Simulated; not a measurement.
Reactions of `FC#[C][GeH2][SiH3]`.

Isolated molecules relaxed with PBE0-D4/def2-TZVP; ΔE leaves out vibrations. CCSD(T)/CBS adds triple-zeta CCSD(T) − MP2 to the extrapolated MP2 energy (def2 sets, frozen cores). This one scheme is used for every species. Functionals use def2-TZVPP. Elements past krypton have def2 core potentials. For Ge, In, Te outer-core shells are correlated without core-valence functions, which leaves a few kJ/mol of doubt a bond. Scalar relativity is left out up to krypton. Each species was taken in one conformer, which may not be the lowest. Close contacts that the SMILES don't draw, and that count in the energies: O···B 1.68 Å in `BCO`.

```
                                                                               reaction  CCSD(T)/CBS(def2) (kcal/mol)
                               `FC#[C][GeH2][SiH3]` + HCl → `[SiH3][GeH2][Cl]` + `C#CF`                         -11.0
                   `FC#[C][GeH2][SiH3]` + `O=C[TeH]` → `O=C[Te][SiH3]` + `FC#[C][GeH3]`                             ?
`FC#[C][GeH2][SiH3]` + `[GeH3][SiH2][GeH3]` → `[SiH3][GeH2][GeH2][SiH2][GeH3]` + `C#CF`                          -6.2
              `FC#[C][GeH2][SiH3]` + `C[SiH](N)O` → `C[SiH](N)O[SiH3]` + `FC#[C][GeH3]`                         -21.1
                                  `FC#[C][GeH2][SiH3]` + H–F → `FC#CF` + `[SiH3][GeH3]`                             ?
                            `FC#[C][GeH2][SiH3]` + `BCO` → `BCO[SiH3]` + `FC#[C][GeH3]`                         -15.9
                    `FC#[C][GeH2][SiH3]` + `C=NC=N` → `C=N/C=N/[SiH3]` + `FC#[C][GeH3]`                          -4.7
                                  `FC#[C][GeH2][SiH3]` + NH₃ → `NC#CF` + `[SiH3][GeH3]`                          24.3
       `FC#[C][GeH2][SiH3]` + `[NH2][InH][OH]` → `[OH][InH][NH][SiH3]` + `FC#[C][GeH3]`                             ?
```

Task: Fill in the missing values. (Estimate.)

Result: Computed: `FC#[C][GeH2][SiH3]` + `O=C[TeH]` → `O=C[Te][SiH3]` + `FC#[C][GeH3]`: -10.4 kcal/mol; `FC#[C][GeH2][SiH3]` + H–F → `FC#CF` + `[SiH3][GeH3]`: +46.1 kcal/mol; `FC#[C][GeH2][SiH3]` + `[NH2][InH][OH]` → `[OH][InH][NH][SiH3]` + `FC#[C][GeH3]`: -10.3 kcal/mol.

Largest T1 diagnostic: 0.016, for `O=C[TeH]`.

Wall times of runs on species here (2 to 17 atoms): PBE0-D4/def2-TZVPP single point (22 runs), 0.15 to 6.5 s each on 2 to 4 threads, plus one NVIDIA H100 GPU for 2 of the runs; PBE0-D4/def2-TZVP relaxation (22 runs), 0.65 s to 1.7 min each on 2 to 4 threads, plus one NVIDIA H100 GPU for 2 of the runs; CCSD(T)/def2-TZVPP single point (22 runs), 0.25 s to 4 min each on 2 to 4 threads, plus one NVIDIA H100 GPU for 3 of the runs; PBE0-D4/def2-TZVP vibrational analysis (18 runs), 1.2 s to 9.3 min each on 2 to 4 threads. They ran on various AMD EPYC, Arm Neoverse and Intel Xeon processors (where recorded). Some hosts and some GPUs were shared with other jobs. The program was a development build.
